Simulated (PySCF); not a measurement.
C₂H₆NO (SMILES CC([NH3+])=O), charge +1, singlet, at a GFN2-xTB geometry. Base run: DF-SVWN5/aug-cc-pVDZ run with PySCF.

PySCF was given this input:
```python
from pyscf import gto, scf, dft
import numpy

mol = gto.Mole()
mol.atom = '''
    O     0.41974200    1.33598813    0.18594172
    C    -0.05433820    0.28311540    0.03863750
    N     1.00959146   -0.91424379   -0.16218644
    C    -1.41945678   -0.23474152    0.00307779
    H     0.77324402   -1.74122776    0.39821567
    H    -2.11338732    0.59558687   -0.12576523
    H    -1.57243450   -0.96617115   -0.78766538
    H    -1.65640409   -0.71484187    0.95515845
    H     1.93981953   -0.56467732    0.10965851
    H     1.04685615   -1.18711072   -1.15212253
'''
mol.basis = 'aug-cc-pvdz'
mol.charge = 1
mol.verbose = 4
mol.build()
print('smallest overlap eigenvalue', numpy.linalg.eigvalsh(mol.intor('int1e_ovlp'))[0])

mf = dft.RKS(mol)
mf.xc = 'lda,vwn'
mf = mf.density_fit(auxbasis='def2-universal-jkfit')
mf.kernel()
mf.analyze()
```

The base run was repeated with changes; each row names its change, and settings that it needs were set with it.

```
change                               ΔE vs base (mEh)  basis functions  orbitals kept  SCF cycles        outcome
-----------------------------------  ----------------  ---------------  -------------  ----------  -------------
base                                            0.000              146            146          11      converged
cart = on                                  (withheld)       (withheld)     (withheld)          11      converged
remove_linear_dep_ threshold = 1e-5             0.000              146            146          11      converged
remove_linear_dep_ threshold = 1e-3                 -              146              -          50  not converged
remove_linear_dep_ threshold = 1e-6             0.000              146            146          11      converged
remove_linear_dep_ threshold = 1e-4                 -              146              -          50  not converged
remove_linear_dep_ threshold = 1e-8             0.000              146            146          11      converged
remove_linear_dep_ threshold = 1e-2                 -              146              -          50  not converged
```

**Question.** Some entries are withheld; supply them.

**Answer.** 
- cart = on, ΔE vs base (mEh): -10.250
- cart = on, basis functions: 154
- cart = on, orbitals kept: 154
